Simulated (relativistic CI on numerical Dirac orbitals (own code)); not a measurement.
## Charge states of actinium

These numbers are calculated, not measured: Dirac-Coulomb-Breit CI, KLI orbitals optimised for each configuration, a model potential for QED, valence Slater integrals scaled by 0.9 (own radial code, finite nucleus).

Each species is treated in one configuration, given outside its closed core. Radial values are for the open shell of highest l, unscaled and averaged over j; ζ includes the Breit term. Labels give the leading LS character, summed over repeated terms.

```
  Ion  Configuration  Its lowest level  LS weight (%)   ζ (cm⁻¹)  ⟨r⟩ (bohr)  ⟨r²⟩ (bohr²)  Next level    E (cm⁻¹)
Ac⁷²⁺        3s2 3p5           2P°_3/2            100  4.645e+06      0.1453       0.02459     2P°_1/2  6.9701e+06
Ac⁷³⁺        3s2 3p4                 ?              ?          ?           ?             ?           ?           ?
Ac⁷⁴⁺        3s2 3p3   J = 3/2 (mixed)             49  4.731e+06      0.1441       0.02418     4S°_3/2  6.9523e+06
Ac⁷⁵⁺        3s2 3p2              3P_0             68  4.775e+06      0.1435       0.02399        3P_1  7.0351e+06
Ac⁷⁶⁺         3s2 3p           2P°_1/2            100  4.818e+06      0.1429        0.0238     2P°_3/2  7.2309e+06
Ac⁷⁷⁺            3s2              1S_0            100                                                             
Ac⁷⁸⁺             3s            2S_1/2            100                 0.1424        0.0233                        
Ac⁷⁹⁺        2s2 2p6              1S_0            100                                                             
Ac⁸⁰⁺        2s2 2p5           2P°_3/2            100  1.789e+07     0.05354      0.003534     2P°_1/2  2.6836e+07
Ac⁸¹⁺        2s2 2p4              3P_2             67   1.81e+07     0.05326      0.003495        1S_0      615840
Ac⁸²⁺        2s2 2p3   J = 3/2 (mixed)             49  1.831e+07     0.05298      0.003457     4S°_3/2   2.705e+07
Ac⁸³⁺        2s2 2p2              3P_0             67  1.852e+07      0.0527      0.003419        3P_1  2.7372e+07
Ac⁸⁴⁺         2s2 2p           2P°_1/2            100  1.874e+07     0.05243      0.003383     2P°_3/2   2.812e+07
Ac⁸⁵⁺            2s2              1S_0            100                                                             
Ac⁸⁶⁺             2s            2S_1/2            100                0.05703      0.003907                        
Ac⁸⁷⁺            1s2              1S_0            100
```

Task: Fill in the row of Ac⁷³⁺.

Result: Its lowest level 3P_2; LS weight (%) 68; ζ (cm⁻¹) 4.688e+06; ⟨r⟩ (bohr) 0.1447; ⟨r²⟩ (bohr²) 0.02438; Next level 1S_0; E (cm⁻¹) 196360.

Run times: 16 timed runs behind this needed 0.02 to 0.04 s of wall time each (median 0.03 s), on one thread (processor not recorded).
